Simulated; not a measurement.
Results of a calculation; reference values are marked as such.
Task: The mean radii <r> (bohr) of the occupied orbitals of an atom or ion are listed with their occupations. Code: a radial shooting solver on a logarithmic mesh with Libxc functionals. Model: scalar-relativistic Kohn-Sham, BLYP, spin-polarised, spherical densities, finite nucleus; Fermi nuclear charge, rms radius of each element as measured or else 0.836 A^(1/3) + 0.57 fm.

orbital  occ.      <r>
1s up       1  0.01388
1s down     1  0.01388
2s up       1  0.05826
2s down     1  0.05826
2p up       3  0.05411
2p down     3  0.05410
3s up       1   0.1491
3s down     1   0.1491
3p up       3   0.1526
3p down     3   0.1525
3d up       5   0.1384
3d down     5   0.1383
4s up       1   0.3037
4s down     1   0.3037
4p up       3   0.3187
4p down     3   0.3189
4d up       5   0.3180
4d down     2   0.3181

Name the element and its charge. Open shells, if any, are filled with parallel spins first.

Result: Z = 91, protactinium, charge +48: Pa48+ in [Kr] 4d7. The 1s radius gives Z: for a bare nucleus <r> = (2 gamma + 1)/(2Z) with gamma = sqrt(1 - (Z/c)^2), 0.01371 bohr for Z = 91, and screening makes it slightly larger (0.01388 here). The occupations add up to 43, and the charge is Z minus that.

Timing: the run behind this needed 0.18 s of wall time on one thread (processor not recorded).
